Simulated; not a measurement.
Results of a calculation; reference values are marked as such.
Rn2+, configuration [Xe] 4f14 5d10 6p6 (not the ground configuration).

Level of theory: scalar-relativistic Kohn-Sham, r2SCAN, spin-polarised, spherical densities, finite nucleus; meta-GGA in the generalised Kohn-Sham scheme; Fermi nuclear charge, rms radius 5.6915 fm (a radial shooting solver on a logarithmic mesh with Libxc functionals).

Energy parts (hartree):
part                       energy
total                 -23547.8242
kinetic                26984.4357
electron-nucleus      -58992.0690
Hartree                 8879.0440
exchange-correlation    -419.2349

Orbitals (lengths in bohr, moments of r in powers of bohr; <r^-3> diverges for s and p1/2):
orbital  occ.  eigenvalue (hartree)  <r^-3>
1s          2             -3626.895       -
2s          2             -662.3872       -
2p          6             -561.8842   35860
3s          2             -163.5923       -
3p          6             -135.0595    8493
3d         10             -107.6178   994.5
4s          2             -39.94941       -
4p          6             -30.56957    2144
4d         10             -20.19836   225.4
4f         14              -8.91578   47.91
5s          2              -8.39997       -
5p          6              -5.66336   442.8
5d         10              -2.58617   35.06
6p          6              -0.98288   61.58

The highest occupied level is 6p at -26.745 eV. Summed over all electrons, <r^2> = 58.51 bohr^2, which gives a Langevin (diamagnetic) susceptibility term of -46.3 x 10^-6 cm^3/mol. The electron density at the nucleus is 4.091e+06 e/bohr^3 (large components only). The density falls to 0.001 e/bohr^3 at r = 4.08 bohr.

The calculation behind this needed 0.27 s of wall time on one thread (processor not recorded).
